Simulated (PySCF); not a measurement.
# Quadrupolar nuclei of Hf(1,3-C5H3Me2)Cl3 in NMR

Compound: Hf(1,3-C5H3Me2)Cl3, C7H9Cl3Hf (singlet state).
Z-matrix (Å and degrees, PBE0-D3(BJ)/def2-SVP geometry), rows numbered from 1:
```
Hf
C   1  3.4958
C   2  1.4944  1   38.12
C   3  1.4209  1   72.81  2  -122.75
C   4  1.4221  1   73.67  3   116.33
C   5  1.4947  1  119.43  4  -122.84
C   5  1.4201  1   72.83  4   114.21
C   7  1.4177  1   73.46  5   115.48
H   2  1.0987  3  111.33  1    59.67
H   2  1.1019  3  110.22  1   179.54
H   2  1.0995  3  111.43  1   -61.13
H   4  1.0898  1  118.33  3  -122.00
H   6  1.1020  5  110.30  1  -179.15
H   6  1.0989  5  111.32  1   -59.42
H   6  1.0993  5  111.33  1    61.41
H   7  1.0896  1  117.74  5  -121.99
H   8  1.0899  1  117.61  3   122.11
Cl  1  2.3625  3   90.94  4  -162.58
Cl  1  2.3610  3  141.26  4    79.33
Cl  1  2.3617  3  103.55  4   -56.14
```

Computed at PBE0/pcSseg-1 (def2-TZVP on Hf) (PySCF, non-relativistic but for the core potentials past Kr):

| atom | environment | nucleus | spin I | Q (b) | CQ = χzz (MHz) | η |
| --- | --- | --- | --- | --- | --- | --- |
| Cl18 | chlorine bonded to Hf | 35Cl | 3/2 | -0.0817 | -13.331 | 0.461 |
| Cl19 | chlorine bonded to Hf | 35Cl | 3/2 | -0.0817 | -13.371 | 0.438 |

Question: Which field gradients stand behind these couplings (CQ in MHz = 234.96 × Q in b × Vzz in au)?

Answer: The tensor is traceless, so η fixes the two smaller values:

```
atom  Vxx (au)  Vyy (au)  Vzz (au)  Vzz (10²¹ V/m²)
Cl18    -0.187    -0.507     0.694             6.75
Cl19    -0.196    -0.501     0.697             6.77
```

Question: Give the quadrupolar product PQ = |CQ|√(1 + η²/3), the quadrupolar frequency νQ = 3|CQ|/[2I(2I − 1)] and the Larmor frequency ν0 = |g| × 7.62259 MHz/T × B at 7.05 T, with g(35Cl) = 0.54792.

Answer: 
| atom | PQ (MHz) | νQ (MHz) | ν0 (MHz) | νQ/ν0 |
| --- | --- | --- | --- | --- |
| Cl18 | 13.79 | 6.665 | 29.44 | 0.226 |
| Cl19 | 13.79 | 6.686 | 29.44 | 0.227 |

For Cl18: PQ = 13.33 × 1.0348, νQ = 13.33 × 0.5000, ν0 = 4.1765 MHz/T × 7.05 T.

Question: Quadrupolar 1/T1 and linewidth for τc = 4 ps (extreme narrowing, isotropic tumbling)?

Answer: 1/T1 = 1/T2 = (3π²/10)(2I + 3)/[I²(2I − 1)] × PQ² × τc; the width is 1/(πT2).

| site | spin factor (2I + 3)/[I²(2I − 1)] | 1/T1 (s⁻¹) | T1 (ms) | linewidth (Hz) |
| --- | --- | --- | --- | --- |
| 35Cl at Cl18 | 1.333 | 3010 | 0.333 | 957 |
| 35Cl at Cl19 | 1.333 | 3000 | 0.333 | 956 |

Solvent, lattice and vibrations would change these gradients. Isolated species at its PBE0-D3(BJ)/def2-SVP geometry, gas phase. Atoms past krypton carry effective core potentials; spin–orbit coupling is left out. The small basis limits the accuracy of the gradients.

The run behind these numbers computed NMR shieldings as well. Time: 2.8 min (with the writing of density and orbital grids); peak memory 1.6 GiB. Hardware: one thread of an AMD EPYC, no GPU (shared host).
